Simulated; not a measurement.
`C[SiH](O)S[SiH3]` + `C[O][Mg][OH]` → `C[O][Mg][O][SiH3]` + `C[SiH](O)S`  (ligand exchange at the Si–S bond)

Calculated with an electronic-structure code (gas phase, PBE0-D4/def2-TZVP geometries, no zero-point term in ΔE). CBS: MP2 limit from def2 TZ/QZ plus the TZ coupled-cluster correction, frozen cores. Functionals use def2-TZVPP. For Mg outer-core shells are correlated without core-valence functions, which leaves a few kJ/mol of doubt a bond. One conformer a species, not always the lowest.

`C[SiH](O)S[SiH3]`:

```xyz
13

C     0.989    1.048   -1.912
Si    0.651    0.128   -0.335
O     0.633   -1.508   -0.522
S    -1.238    0.842    0.381
Si   -1.419   -0.461    2.067
H     1.042    2.123   -1.725
H     1.942    0.725   -2.339
H     0.202    0.872   -2.650
H     1.702    0.358    0.682
H    -0.079   -1.883   -1.043
H    -2.403    0.165    2.984
H    -1.914   -1.801    1.664
H    -0.108   -0.610    2.748
```

`C[O][Mg][OH]`:

Cartesian coordinates in Å:
```
C 1.609 0.659 -0.153
O 0.336 0.148 -0.038
Mg -1.293 -0.494 0.101
O -2.957 -1.077 0.200
H 1.623 1.591 -0.737
H 2.288 -0.046 -0.654
H 2.047 0.887 0.829
H -3.653 -1.668 0.452
```

`C[O][Mg][O][SiH3]`:

```xyz
11

C     1.759   -2.186    1.677
O     1.019   -1.265    0.969
Mg    0.073   -0.093    0.073
O    -0.891    1.103   -0.842
Si   -1.754    2.180   -1.673
H     2.721   -1.768    2.005
H     1.229   -2.527    2.577
H     1.981   -3.077    1.073
H    -2.092    1.673   -3.036
H    -3.038    2.499   -0.981
H    -1.007    3.461   -1.843
```

`C[SiH](O)S`:

```xyz
10

C     0.235    1.359    0.030
Si   -0.036   -0.404   -0.466
O    -1.623   -0.717   -0.165
S     1.258   -1.770    0.556
H     1.262    1.663   -0.179
H    -0.444    2.014   -0.522
H     0.043    1.494    1.097
H     0.312   -0.652   -1.890
H    -1.907   -1.629   -0.245
H     0.900   -1.357    1.785
```

Q: Is it downhill or uphill in electronic energy at CCSD(T)/CBS, and by how much? (Estimate.)

A: The calculation gave: Downhill: ΔE = -63.6 kJ/mol.

Q: What do these levels give: BHLYP-D4, PBE-QIDH, PBE, PBE0, CAM-B3LYP, HF/def2-SVP, MP2/def2-SVP, CCSD/def2-SVP, MP2/def2-TZVPP, SCS-MP2/def2-TZVPP, CCSD(T)/def2-TZVPP, MP2/def2-QZVPP? (An estimate is asked.)

A: The calculation gave: BHLYP-D4 -66.6, PBE-QIDH -59.2, PBE -51.4, PBE0 -55.3, CAM-B3LYP -72.5, HF/def2-SVP -80.7, MP2/def2-SVP -63.3, CCSD/def2-SVP -68.7, MP2/def2-TZVPP -61.2, SCS-MP2/def2-TZVPP -68.7, CCSD(T)/def2-TZVPP -66.2, MP2/def2-QZVPP -60.6 kJ/mol.

Largest T1 diagnostic among the species: 0.011.

In def2-TZVPP, CCSD(T) changes the Hartree–Fock value by +19.8 kJ/mol (the triples alone add +3.8 kJ/mol) and MP2 changes it by +24.9 kJ/mol. From BLYP to BHLYP (50 % exact exchange), in def2-TZVPP and without D4, ΔE moves by −6.9 kJ/mol. Leaving LDA and LC-ωPBE aside and taking each functional with its dispersion term where it has one, the values, not all of them listed here, spread over 24.2 kJ/mol, from B2PLYP to revPBE-D4.

Wall times of runs on species here (8 to 13 atoms): revPBE-D4/def2-TZVPP single point (4 runs), 1.3 to 2.6 s each on 2 to 4 threads; LC-wPBE/def2-TZVPP single point (4 runs), 1.9 to 3.2 s each on 2 to 4 threads; BHLYP-D4/def2-TZVPP single point (4 runs), 2.1 to 3.9 s each on 2 to 4 threads; CCSD(T)/def2-QZVPP single point, 6.5 s on one NVIDIA H100 GPU, with 2 threads; PBE0-D4/def2-TZVP relaxation (4 runs), 27 to 32 s each on 2 to 4 threads; PBE0-D4/def2-TZVP vibrational analysis (4 runs), 79 s to 2.5 min each on 2 to 4 threads. They ran on various AMD EPYC, Arm Neoverse and Intel Xeon processors. The hosts and some GPUs were shared with other jobs. The program was a development build.
